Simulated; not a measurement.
Problem. These are the eigenvalues of the occupied orbitals of an atom or ion with whole-number occupations (eV). All-electron calculation, scalar-relativistic Kohn-Sham, LDA (Slater exchange, Perdew-Wang correlation), spin-polarised, spherical densities, point nucleus. Program: a radial shooting solver on a logarithmic mesh with Libxc functionals.

| orbital | eigenvalue |
|---|---|
| 1s up | -104171.0 |
| 1s down | -104171.0 |
| 2s up | -19150.18 |
| 2s down | -19150.17 |
| 2p up | -16135.22 |
| 2p down | -16135.22 |
| 3s up | -4754.252 |
| 3s down | -4754.248 |
| 3p up | -3907.791 |
| 3p down | -3907.787 |
| 3d up | -3123.632 |
| 3d down | -3123.628 |
| 4s up | -1169.887 |
| 4s down | -1169.881 |
| 4p up | -893.0062 |
| 4p down | -892.9997 |
| 4d up | -597.8395 |
| 4d down | -597.8323 |
| 4f up | -278.5790 |
| 4f down | -278.5716 |
| 5s up | -248.3344 |
| 5s down | -248.3202 |
| 5p up | -165.3822 |
| 5p down | -165.3640 |
| 5d up | -75.0288 |
| 5d down | -75.0017 |
| 6s up | -40.9362 |
| 6s down | -40.8811 |
| 6p up | -22.4111 |
| 6p down | -22.2849 |
| 7s up | -8.1889 |

Which element is it, and in what charge state? The configuration may be excited. Open shells, if any, are filled with parallel spins first.

Solution. Z = 88, radium, charge +1: Ra+ in [Rn] 7s1. The list shows which subshells hold electrons but not how many an open one holds; the 1s level, -3828.2 hartree, gives Z - s = 87.5 by -(Z - s)^2/2, which with screening and relativity narrows Z to a few neighbours, and the depths of the outer levels then fix element, charge and occupations together.

Time and hardware: the run behind this took 0.36 s on one thread (processor not recorded).
